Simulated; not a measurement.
The numbers below are computed, except where a source is named.
Question: The astatine ion At11+, configuration [Xe] 4f14 5d6. Level of theory: Dirac Kohn-Sham, PBE, spin-unpolarised, spherical densities, finite nucleus; open shells fill j = l - 1/2 first; Fermi nuclear charge, rms radius 5.5391 fm (a radial shooting solver on a logarithmic mesh with Libxc functionals). Some entries of the table are withheld. Estimate them.

orbital  occ.  eigenvalue (eV)  <r> (bohr)  <1/r> (bohr^-1)
1s1/2       2        -95857.57     0.01529            107.1
2s1/2       2        -17514.91     0.06359            26.67
2p1/2       2        -16859.77     0.05196            26.64
2p3/2       4        -14259.93     0.06126            20.80
3s1/2       2        -4411.323      0.1653            9.768
3p1/2       2        -4112.554         (1)            9.682
3p3/2       4        -3526.294         (2)            8.151
3d3/2       4        -3036.770      0.1497            8.053
3d5/2       6        -2913.439      0.1548            7.720
4s1/2       2        -1177.393      0.3629            4.166
4p1/2       2        -1045.840      0.3629            4.058
4p3/2       4        -899.1578      0.3978            3.530
4d3/2       4        -685.0978      0.3992            3.341
4d5/2       6        -657.6871      0.4101            3.225
4f5/2       6        -378.6038      0.4122            2.918
4f7/2       8        -372.0414      0.4179            2.875
5s1/2       2        -360.6959      0.7748              (3)
5p1/2       2        -312.4393      0.8120            1.701
5p3/2       4        -280.2292      0.8842            1.521
5d3/2       4        -208.1334      0.9950            1.323
5d5/2       2        -203.1527       1.018            1.287

Answer: 
(1) 3p1/2 <r> (bohr): 0.1559
(2) 3p3/2 <r> (bohr): 0.1728
(3) 5s1/2 <1/r> (bohr^-1): 1.807

Timing: the run behind this needed 0.17 s on one thread (processor not recorded).
